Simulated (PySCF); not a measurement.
**Vertical excitation energies**

Species: C₂H₉BO₃Si₂.
SMILES: `OB(O)[Si@H]1CC[SiH2]O1`

Level of theory: TDDFT CAM-B3LYP/def2-SVPD, vertical, gas phase, core orbitals frozen in the response in PySCF. The structure is a single PBE0-D3(BJ)/def2-SVP conformer in the gas phase; no vibrational or solvent corrections.

Problem. List the vertical singlet excitations with oscillator strengths and describe the spectrum.

Solution. 

| state | E (eV) | ν̃ (cm⁻¹) | f | main configurations (H = HOMO, L = LUMO) |
| --- | --- | --- | --- | --- |
| S1 | 6.40 | 51650 | 0.036 | H→L+1 (54%), H→L (31%) |
| S2 | 6.69 | 53990 | 0.0080 | H→L+2 (56%), H→L (15%), H→L+1 (14%) |
| S3 | 7.27 | 58660 | 0.038 | H→L (47%), H→L+2 (19%), H→L+1 (13%) |
| S4 | 7.42 | 59830 | 0.026 | H-1→L (46%), H-1→L+2 (19%) |
| S5 | 7.49 | 60400 | 0.018 | H→L+3 (19%), H-2→L+2 (18%), H-1→L+2 (15%) |
| S6 | 7.59 | 61250 | 0.050 | H-1→L+1 (32%), H-1→L+2 (24%), H-2→L+2 (9%) |
| S7 | 7.77 | 62670 | 0.034 | H-2→L (37%), H-2→L+1 (15%), H→L+3 (12%) |
| S8 | 7.87 | 63500 | 0.018 | H-3→L+2 (27%), H-1→L+3 (17%), H-2→L+1 (13%) |
| S9 | 8.08 | 65160 | 0.011 | H→L+4 (24%), H-3→L (12%), H→L+5 (10%) |
| S10 | 8.16 | 65800 | 0.011 | H-2→L+1 (27%), H→L+3 (27%), H-2→L+2 (15%) |

Triplets (Tamm–Dancoff): T1 5.36 eV, H→L+1 (55%), H→L (20%); T2 6.31 eV, H→L+2 (58%), H→L (9%); T3 6.99 eV, H→L (35%), H-1→L+1 (17%), H-1→L (13%); T4 7.12 eV, H-1→L+1 (28%), H→L (14%), H-1→L (10%).

The lowest singlet comes at 194 nm (618 kJ/mol) in the vacuum ultraviolet; it is of moderate strength; its leading configuration is HOMO→LUMO+1 (54%). The strongest level in the table is S6 at 7.59 eV (163 nm, f = 0.050). Löwdin shares by element: HOMO silicon 21% or more, boron 19%, oxygen 14% or more, carbon 10% or more (atoms not listed hold the other 35%); LUMO boron 30%, oxygen 19% or more, silicon 10% or more (atoms not listed hold the other 41%). Of the 10 states listed, 9 reach f = 0.01 and none stays under 0.0005. The oscillator strengths of these states sum to 0.250; summed over the whole spectrum of an exact calculation they would give the number of electrons, 78 (Thomas–Reiche–Kuhn). The listed states span 1.75 eV, and the widest gap between neighbours is 0.58 eV (S2 to S3). The vertical ionisation energy (ΔSCF) is 9.79 eV, 1.63 eV above S10. Singlets were solved by full linear response, triplets in the Tamm–Dancoff approximation.


Timing: the TDDFT CAM-B3LYP/def2-SVPD run behind this (17 atoms in its input) took 5.7 min on one thread of Arm Neoverse V2, with a peak memory of 1.5 GiB. The host was shared with other jobs.
